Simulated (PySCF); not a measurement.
Labels have come off several samples. The candidates:

A. `InChI=1S/C5H9O2P/c1-4(2)8-5(6)7-3/h8H,1H2,2-3H3`
B. `CC(C)[C@@H](C)F`
C. SMILES C=N[Si@H](P)O[Si](C)(C)C

Spectrum 1. $^{1}$H NMR (400 MHz, computed): δ 4.78 (m, 1H), 2.04 (m, 1H), 1.19 (m, 3H), 1.00 (d, 3H), 0.85 (d, 3H). $^{13}$C{$^{1}$H} NMR (computed): δ 96.8 (CH), 36.8 (CH), 20.5 (CH3), 16.0 (CH3), 15.3 (CH3).

Spectrum 2. $^{1}$H NMR (400 MHz, computed): δ 8.73 (m, 1H), 8.58 (m, 1H), 5.90 (m, 1H), 1.31 (m, 2H), 0.13 (s, 9H). $^{13}$C{$^{1}$H} NMR (computed): δ 172.5 (CH2), 3.0 (CH3).

Spectrum 3. $^{1}$H NMR (400 MHz, computed): δ 5.68 (m, 1H), 5.56 (m, 1H), 4.81 (m, 1H), 3.88 (s, 3H), 2.37 (m, 3H). $^{13}$C{$^{1}$H} NMR (computed): δ 185.6 (C), 150.3 (C), 126.2 (CH2), 53.8 (CH3), 24.8 (CH3).

Level of theory: NMR shieldings at PBE0/pcSseg-1/GIAO, GFN2-xTB structure, in PySCF (relativity neglected, fast rotation and ring inversion assumed for equivalent nuclei, one conformer, no solvent model).

Scale: $^{1}$H (σ = 31.72 ppm) and $^{13}$C (σ = 186.93 ppm) against TMS (reference shieldings calculated alike). Splittings of carbon signals by F and P are missing where no couplings were computed. Where no couplings were computed, multiplicities follow the n + 1 count of equivalent neighbours, and m marks all less simple cases (inequivalent or close neighbours, rings, F or P nearby). Shifts are as computed. Against solution values, carbons near 30 ppm lie about +3 ppm off and those near 130 ppm about +5 ppm. Of 1211 compounds with measured shifts, 218 miss one by over three times the rms of a fit or turn the order of signals round; such compounds aren't used in these exercises.

Match each spectrum to its structure.

Results:

1–B, 2–C, 3–A.

- Spectrum 1 (B): 5 $^{13}$C signals; δC 96.8 is an sp3 CH bonded to F; δC 36.8 is an sp3 CH.
- Spectrum 2 (C): 2 $^{13}$C signals; δC 3.0 is a methyl carbon bonded to Si; δH 0.13 is the hydrogen on a methyl carbon bonded to Si.
- Spectrum 3 (A): 5 $^{13}$C signals; δC 150.3 is a fully substituted alkene carbon; δC 126.2 is a terminal =CH2 carbon.

Run times: 3 timed runs behind this (PBE0/pcSseg-1 NMR shielding; inputs of 17 to 23 atoms) needed 17 s to 2.4 min of wall time each, on one thread of Intel Xeon at 2.5 GHz (where recorded). Some hosts were shared, so the times are rough.
